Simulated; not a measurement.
`C[O][In]([CH3])[F]` + `CC[SiH](N)[SiH3]` → `C[O][In]([CH3])[NH2]` + `CC[SiH](F)[SiH3]`  (redistribution)

Computed with an electronic-structure code on PBE0-D4/def2-TZVP structures; ΔE is electronic, products minus reactants. CBS: MP2 limit from def2 TZ/QZ plus the TZ coupled-cluster correction, frozen cores. DFT in def2-TZVPP. def2 core potentials past Kr. For In outer-core shells are correlated without core-valence functions, which leaves a few kJ/mol of doubt a bond. Each species was taken in one conformer, which may not be the lowest.

`C[O][In]([CH3])[F]`:

```xyz
11

C     2.107   -1.176   -0.064
O     1.191   -0.335    0.596
In   -0.532    0.185   -0.196
C    -2.118    1.405    0.492
F    -0.611   -0.691   -1.953
H     1.763   -1.505   -1.051
H     2.295   -2.068    0.544
H     3.061   -0.652   -0.196
H    -2.451    1.053    1.468
H    -2.936    1.353   -0.224
H    -1.769    2.432    0.583
```

`CC[SiH](N)[SiH3]`:

```xyz
16

C    -2.273    0.075    0.660
C    -0.969    0.788    0.312
Si    0.309   -0.338   -0.475
N     0.638   -1.654    0.597
Si    2.338    0.769   -0.861
H    -3.010    0.765    1.080
H    -2.113   -0.711    1.402
H    -2.725   -0.388   -0.222
H    -1.162    1.610   -0.386
H    -0.530    1.238    1.208
H    -0.244   -0.758   -1.806
H     1.464   -2.211    0.449
H    -0.123   -2.242    0.903
H     2.821    1.460    0.367
H     3.395   -0.192   -1.290
H     2.184    1.788   -1.937
```

`C[O][In]([CH3])[NH2]`:

Z-matrix (Å, degrees):
```
C
O 1 1.397
H 1 1.097 2 109.2
H 1 1.101 2 113.1 3 -119.2
H 1 1.101 2 112.9 3 118.9
In 2 1.998 1 122.0 3 176.8
N 6 2.017 2 109.6 1 -3.5
C 6 2.126 2 117.2 1 -178.3
H 7 1.009 6 118.1 2 21.6
H 7 1.008 6 120.3 2 160.7
H 8 1.090 6 110.3 2 -118.7
H 8 1.089 6 108.9 2 1.3
H 8 1.090 6 110.0 2 121.4
```

`CC[SiH](F)[SiH3]`:

Cartesian coordinates in Å:
```
C 1.589 0.984 -1.367
C 1.033 0.206 -0.176
Si -0.827 0.069 -0.171
F -1.296 -0.657 -1.532
Si -1.635 -1.169 1.652
H 2.680 1.042 -1.331
H 1.204 2.006 -1.389
H 1.314 0.510 -2.312
H 1.456 -0.805 -0.144
H 1.325 0.683 0.768
H -1.434 1.431 -0.188
H -1.236 -0.487 2.915
H -1.055 -2.539 1.655
H -3.118 -1.275 1.619
```

CCSD(T)/CBS gives -0.28 eV.

**Question.** Another level gave -0.24 eV. Which?
A. BLYP-D4/def2-TZVPP
B. CCSD(T)/def2-TZVPP
C. BHLYP-D4/def2-TZVPP
D. revPBE-D4/def2-TZVPP

**Answer.** C. BHLYP-D4 -0.24, CCSD(T)/def2-TZVPP -0.29, BLYP-D4 -0.16, revPBE-D4 -0.12 eV.

Largest T1 diagnostic among the species: 0.016.

At CCSD(T), def2-SVP lies +0.14 eV from the extrapolated value and def2-TZVPP −0.01 eV. From BLYP to BHLYP (50 % exact exchange), in def2-TZVPP and without D4, ΔE moves by −0.05 eV.

CCSD(T)/CBS has its own doubt, a few kJ/mol and more with outer-core shells, so smaller differences from it don't rank the levels.

Wall-clock times of runs on species here (11 to 16 atoms): BLYP-D4/def2-TZVPP single point (4 runs), 2.3 to 5.5 s each on 2 to 4 threads, plus one NVIDIA H100 GPU for 2 of the runs; PBE0-D4/def2-TZVPP single point (4 runs), 3.1 to 8 s each on 2 to 4 threads, plus one NVIDIA H100 GPU for 2 of the runs; CCSD(T)/def2-SVP single point (4 runs), 5.5 to 12 s each on 2 to 4 threads, plus one NVIDIA H100 GPU for 2 of the runs; CCSD(T)/def2-TZVPP single point (4 runs), 14 s to 8 min each on 2 to 4 threads, plus one NVIDIA H100 GPU for 2 of the runs. They ran on various AMD EPYC, Arm Neoverse and Intel Xeon processors. The hosts and some GPUs were shared with other jobs. The program was a development build.
